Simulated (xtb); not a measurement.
xtb input (GFN2-xTB):

```bash
xtb mol.xyz --gfn 2 --ohess tight --chrg -1 --uhf 0
```
mol.xyz:
```
17

C      2.40348584    -0.40934997    -0.51077984
C      1.59884827    -0.34216476     0.75555677
C      0.27831203    -0.03891186     0.85679371
C     -0.71599929     0.14299813    -0.32371894
C     -1.31725264     1.54171087    -0.19096208
C     -1.77265248    -0.93411083    -0.25846044
H      1.83359563    -0.31743807    -1.41343817
H      3.25901209     0.34080430    -0.48598609
H      2.89567038    -1.45216002    -0.53981004
H      2.18832613    -0.43147095     1.66185089
H     -0.09291978    -0.00076148     1.86022830
H     -2.01759128     1.69859694    -1.01158909
H     -1.87142857     1.66881841     0.72087400
H     -0.55691985     2.31254423    -0.22893522
H     -2.52027142    -0.84558122    -1.06781603
H     -1.29796888    -1.93223281    -0.37434679
H     -2.37285225    -0.95219132     0.70900382
```

Output:

```
           -------------------------------------------------
          |                Calculation Setup                |
           -------------------------------------------------

           -------------------------------------------------
          |                 G F N 2 - x T B                 |
           -------------------------------------------------

        Reference                      10.1021/acs.jctc.8b01176
      * Hamiltonian:
        H0-scaling (s, p, d)           1.850000    2.230000    2.230000
        zeta-weighting                 0.500000
      * Dispersion:
        s8                             2.700000
        a1                             0.520000
        a2                             5.000000
        s9                             5.000000
      * Repulsion:
        kExp                           1.500000    1.000000
        rExp                           1.000000
      * Coulomb:
        alpha                          2.000000
        third order                    shell-resolved
        anisotropic                    true
        a3                             3.000000
        a5                             4.000000
        cn-shift                       1.200000
        cn-exp                         4.000000
        max-rad                        5.000000

          ...................................................
          :                      SETUP                      :
          :.................................................:
          :  # basis functions                  35          :
          :  # atomic orbitals                  35          :
          :  # shells                           23          :
          :  # electrons                        36          :
          :  max. iterations                   250          :
          :  Hamiltonian                  GFN2-xTB          :
          :  restarted?                      false          :
          :  GBSA solvation                  false          :
          :  PC potential                    false          :
          :  electronic temp.          300.0000000     K    :
          :  accuracy                    1.0000000          :
          :  -> integral cutoff          0.2500000E+02      :
          :  -> integral neglect         0.1000000E-07      :
          :  -> SCF convergence          0.1000000E-05 Eh   :
          :  -> wf. convergence          0.1000000E-03 e    :
          :  Broyden damping             0.4000000          :
          :  net charge                         -1          :
          :  unpaired electrons                  0          :
          ...................................................

 iter      E             dE          RMSdq      gap      omega  full diag
   1    -18.6598072 -0.186598E+02  0.412E+00    3.28       0.0  T
   2    -18.7676188 -0.107812E+00  0.247E+00    0.81       1.0  T
   3    -18.7720210 -0.440227E-02  0.137E+00    1.11       1.0  T
   4    -18.7711018  0.919265E-03  0.102E+00    1.05       1.0  T
   5    -18.7797105 -0.860871E-02  0.101E-01    1.01       1.0  T
   6    -18.7797278 -0.173530E-04  0.443E-02    1.04       1.0  T
[...]
           -------------------------------------------------
 projected vibrational frequencies (cm⁻¹)
eigval :       -0.00    -0.00    -0.00    -0.00     0.00     0.00
Molecule has no symmetry elements
It seems to be the C1 point group
eigval :       76.75   109.68   134.07   175.52   200.27   271.07
eigval :      289.62   311.16   380.09   502.57   643.90   805.99
eigval :      868.60   953.36   976.05  1022.19  1031.48  1045.60
eigval :     1067.75  1085.52  1199.49  1283.22  1383.34  1388.69
eigval :     1400.58  1415.19  1443.26  1501.14  1506.53  1525.31
eigval :     1534.56  1542.06  1545.43  1694.20  2697.65  2701.29
eigval :     2710.11  2802.24  2834.51  2871.31  2891.78  2931.63
eigval :     2942.99  2969.84  3044.97
 reduced masses (amu)
   1: 10.38   2: 10.32   3: 10.22   4:  9.64   5:  9.16   6:  8.64   7:  4.98   8:  5.72
   9:  3.32  10:  5.47  11:  6.88  12:  6.93  13:  6.79  14:  8.73  15:  7.47  16:  3.62
  17:  9.08  18: 10.02  19:  2.79  20:  7.63  21:  3.93  22:  3.63  23:  3.85  24:  4.02
  25:  4.20  26:  6.45  27: 10.27  28:  4.71  29:  3.90  30:  2.81  31:  2.94  32:  3.22
  33:  7.89  34:  1.69  35:  1.65  36:  1.74  37:  1.72  38:  1.95  39:  1.59  40: 11.01
  41:  1.73  42:  1.76  43:  1.81  44:  1.52  45:  1.54  46:  1.73  47:  1.71  48:  1.53
  49:  1.82  50:  1.66  51:  1.67
 IR intensities (km·mol⁻¹)
   1: 10.24   2:  9.29   3: 10.78   4:  4.35   5:  0.96   6:  0.73   7:  1.63   8:  0.44
   9:  3.43  10:  0.73  11:  4.18  12: 15.96  13: 17.90  14:  3.38  15:  3.17  16: 14.03
  17:  0.20  18:  0.68  19: 10.53  20:  1.39  21:  0.58  22: 31.36  23: 18.01  24:  1.29
  25:  9.45  26: 12.20  27:  2.75  28: 34.63  29: 34.37  30: 86.27  31: 98.57  32: 31.63
  33:  8.99  34:  4.80  35: 12.47  36: 13.67  37: 11.67  38: 58.14  39:  4.41  40:483.44
  41:323.04  42: 71.94  43:378.12  44:209.49  45:425.83  46:159.06  47:129.22  48: 83.47
  49:313.35  50:175.89  51: 52.93
 Raman intensities (Ä⁴*amu⁻¹)
   1:  0.00   2:  0.00   3:  0.00   4:  0.00   5:  0.00   6:  0.00   7:  0.00   8:  0.00
   9:  0.00  10:  0.00  11:  0.00  12:  0.00  13:  0.00  14:  0.00  15:  0.00  16:  0.00
  17:  0.00  18:  0.00  19:  0.00  20:  0.00  21:  0.00  22:  0.00  23:  0.00  24:  0.00
  25:  0.00  26:  0.00  27:  0.00  28:  0.00  29:  0.00  30:  0.00  31:  0.00  32:  0.00
  33:  0.00  34:  0.00  35:  0.00  36:  0.00  37:  0.00  38:  0.00  39:  0.00  40:  0.00
  41:  0.00  42:  0.00  43:  0.00  44:  0.00  45:  0.00  46:  0.00  47:  0.00  48:  0.00
  49:  0.00  50:  0.00  51:  0.00
 output can be read by thermo (or use thermo option).
 writing <g98.out> molden fake output.
 recommended (thermochemical) frequency scaling factor: 1.0
           -------------------------------------------------
          |             Thermodynamic Functions             |
           -------------------------------------------------

c1  symmetry found (for desy threshold:  0.10E+00) used in thermo

          ...................................................
          :                      SETUP                      :
          :.................................................:
          :  # frequencies                          45      :
          :  # imaginary freq.                       0      :
          :  linear?                             false      :
          :  only rotor calc.                    false      :
          :  symmetry                               c1      :
          :  rotational number                       1      :
          :  scaling factor                  1.0000000      :
          :  rotor cutoff                   50.0000000 cm⁻¹ :
          :  imag. cutoff                  -20.0000000 cm⁻¹ :
          :.................................................:

    mode    ω/cm⁻¹     T·S(HO)/kcal·mol⁻¹    T·S(FR)/kcal·mol⁻¹   T·S(vib)
   ------------------------------------------------------------------------
       1     76.75    -1.18436 ( 84.74%)    -0.92929 ( 15.26%)    -1.14543
       2    109.68    -0.97631 ( 95.86%)    -0.82361 (  4.14%)    -0.96999
       3    134.07    -0.86072 ( 98.10%)    -0.76418 (  1.90%)    -0.85889
       4    175.52    -0.70825 ( 99.35%)    -0.68440 (  0.65%)    -0.70809
       5    200.27    -0.63525 ( 99.61%)    -0.64535 (  0.39%)    -0.63529
       6    271.07    -0.47387 ( 99.88%)    -0.55570 (  0.12%)    -0.47396
Note: The following floating-point exceptions are signalling: IEEE_UNDERFLOW_FLAG IEEE_DENORMAL
normal termination of xtb
       7    289.62    -0.44012 ( 99.91%)    -0.53610 (  0.09%)    -0.44021
   ------------------------------------------------------------------------

   temp. (K)  partition function   enthalpy   heat capacity  entropy
                                   cal/mol     cal/K/mol   cal/K/mol   J/K/mol
 298.15  VIB   165.                 3628.510     23.075     22.162
         ROT  0.177E+06              888.752      2.981     27.000
         INT  0.293E+08             4517.262     26.056     49.162
         TR   0.734E+27             1481.254      4.968     39.150
         TOT                        5998.5159    31.0238    88.3126   369.5001

       T/K    H(0)-H(T)+PV         H(T)/Eh          T*S/Eh         G(T)/Eh
   ------------------------------------------------------------------------
    298.15    0.955924E-02    0.154707E+00    0.419602E-01    0.112747E+00
   ------------------------------------------------------------------------

         :::::::::::::::::::::::::::::::::::::::::::::::::::::
         ::                  THERMODYNAMIC                  ::
         :::::::::::::::::::::::::::::::::::::::::::::::::::::
         :: total free energy         -18.440715825630 Eh   ::
         ::.................................................::
         :: total energy              -18.553462738904 Eh   ::
         :: zero point energy           0.145147856615 Eh   ::
         :: G(RRHO) w/o ZPVE           -0.032400943341 Eh   ::
         :: G(RRHO) contrib.            0.112746913273 Eh   ::
         :::::::::::::::::::::::::::::::::::::::::::::::::::::

optimized geometry written to: xtbopt.xyz

           -------------------------------------------------
          | TOTAL ENERGY              -18.553462738904 Eh   |
          | TOTAL ENTHALPY            -18.398755638799 Eh   |
          | TOTAL FREE ENERGY         -18.440715825630 Eh   |
          | GRADIENT NORM               0.000177402649 Eh/α |
          | HOMO-LUMO GAP               3.749887918353 eV   |
           -------------------------------------------------

------------------------------------------------------------------------
------------------------------------------------------------------------
 total:
 SCF:
 ANC optimizer:
 analytical hessian:
```

It need not be the lowest isomer of its formula. Whether it binds its extra electron was not tested at this geometry.
